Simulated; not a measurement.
Values are calculated unless marked as measured or tabulated.
Species: He+. Configuration: 1s(up 1, down 0).

Level of theory: scalar-relativistic Kohn-Sham, r2SCAN, spin-polarised, spherical densities, finite nucleus; meta-GGA in the generalised Kohn-Sham scheme; Gaussian nuclear charge, rms radius 1.6755 fm (a radial shooting solver on a logarithmic mesh with Libxc functionals).

Energy parts (hartree):
total: -2.00027
kinetic: 2.00049
electron-nucleus: -4.00043
Hartree: 0.62301
exchange-correlation: -0.62335

Orbitals (lengths in bohr, moments of r in powers of bohr):
| orbital | occ. | eigenvalue (hartree) | <r^4> | <r> |
|---|---|---|---|---|
| 1s up | 1 | -1.58812 | 1.480 | 0.7540 |

The highest occupied level is 1s up at -43.215 eV. The spin density at the nucleus is 2.582 e/bohr^3 (1s 2.582). Spin moment in Bohr magnetons: 1. The density falls to 0.001 e/bohr^3 at r = 1.97 bohr.

Run time: the run behind this needed 0.03 s on one thread (processor not recorded).
